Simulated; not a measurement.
Po LXXIV, 11 electrons, occupied as [Ne] 3s1 (the NIST ground configuration). All-electron calculation, Dirac Kohn-Sham, exchange-only PBE, spin-unpolarised, spherical densities, finite nucleus; Fermi nuclear charge, rms radius 5.5628 fm. Program: a radial shooting solver on a logarithmic mesh with Libxc functionals.

Radial electron density D(r) = 4 pi r^2 rho(r):

```
   r/bohr * D(r) (the largest magnitude, 129, reaches the edge; | marks zero)
0.0007413 |   *
0.0009127 |    *
 0.001133 |      *
 0.001406 |         *
 0.001731 |            *
 0.002148 |                *
 0.002666 |                    *
 0.003309 |                          *
 0.004074 |                                *
 0.005056 |                                      *
 0.006275 |                                            *
 0.007726 |                                                *
 0.009589 |                                                  *
   0.0119 |                                                 *
  0.01465 |                                              *
  0.01819 |                                          *
  0.02257 |                                        *
  0.02801 |                                           *
  0.03449 |                                                *
   0.0428 |                                                      *
  0.05312 |                                                     *
  0.06541 |                                           *
  0.08118 |                           *
   0.1007 |              *
    0.124 |      *
    0.154 |   *
   0.1911 | *
   0.2371 |*
    0.292 *
   0.3624 *
   0.4497 *
```

D(r) has 2 maxima, at r = 0.00998, 0.0467 bohr, and minima at 0.0226 bohr, inside which lie 2.14 electrons.

Cost: the run behind this needed 0.03 s of wall time on one thread (processor not recorded).
